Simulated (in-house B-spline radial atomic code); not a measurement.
Spin-orbit splittings of orbital energies (j = l + 1/2 less j = l - 1/2) and ratios of mean radii (lower j over upper j) along the 85-electron series, configuration [Xe] 4f14 5d10 5f5 6s2. Computed with an all-electron radial atomic-structure program (B-spline basis): Dirac-Hartree-Fock, average of the configuration, finite nuclei.

For ions that NIST doesn't list, the configuration is carried over from the isoelectronic series.

```
  ion    Z  splitting of 5p (eV)  radius ratio of 5p  splitting of 4f (eV)  radius ratio of 4f  splitting of 4d (eV)  radius ratio of 4d
Fm15+  100                100.91             0.89052                18.721             0.98315                68.288              0.9659
Md16+  101                     ?                   ?                     ?                   ?                     ?                   ?
No17+  102                116.44             0.88667                 21.07              0.9826                75.884             0.96471
Lr18+  103                124.94             0.88464                22.323             0.98231                79.921              0.9641
Rf19+  104                133.96             0.88253                23.631             0.98201                84.123             0.96349
Db20+  105                143.54             0.88033                24.994             0.98172                88.495             0.96286
Sg21+  106                153.71             0.87805                26.415             0.98141                93.042             0.96223
Bh22+  107                     ?                   ?                     ?                   ?                     ?                   ?
Hs23+  108                175.94             0.87324                29.435             0.98079                102.68             0.96095
Mt24+  109                188.08             0.87071                31.037             0.98047                107.78              0.9603
Ds25+  110                200.94             0.86809                32.702             0.98015                113.08             0.95964
Rg26+  111                     ?                   ?                     ?                   ?                     ?                   ?
Cn27+  112                229.08             0.86255                 36.23             0.97949                124.27             0.95829
Fl29+  114                260.71             0.85661                40.031             0.97881                136.31             0.95691
Mc30+  115                277.99             0.85348                42.038             0.97846                142.65             0.95621
Lv31+  116                296.31             0.85024                44.118             0.97811                149.22              0.9555
Ts32+  117                315.76             0.84688                46.272             0.97776                156.03             0.95478
Og33+  118                 336.4             0.84341                48.503              0.9774                163.07             0.95405
```

**Question.** Fill in the row of Md16+.

**Answer.** splitting of 5p (eV): 108.44; radius ratio of 5p: 0.88864; splitting of 4f (eV): 19.87; radius ratio of 4f: 0.98288; splitting of 4d (eV): 72.008; radius ratio of 4d: 0.9653.

**Question.** Fill in the row of Bh22+.

**Answer.** splitting of 5p (eV): 164.5; radius ratio of 5p: 0.87569; splitting of 4f (eV): 27.895; radius ratio of 4f: 0.9811; splitting of 4d (eV): 97.769; radius ratio of 4d: 0.9616.

**Question.** Fill in the row of Rg26+.

**Answer.** splitting of 5p (eV): 214.6; radius ratio of 5p: 0.86536; splitting of 4f (eV): 34.433; radius ratio of 4f: 0.97982; splitting of 4d (eV): 118.57; radius ratio of 4d: 0.95897.

**Question.** With what power of Z does the column «splitting of 4d (eV)» change over this range?

**Answer.** A fit of the logarithm of its size against log Z from Z = 100 to 118 has slope 5.26. An unscreened hydrogenic electron would give 4 at low Z; screening makes the apparent power larger near the neutral end, and relativity raises it again at high Z.

Timing: 18 timed runs behind this needed 0.88 to 2.9 s of wall time each (median 1.5 s), on one thread (processor not recorded).
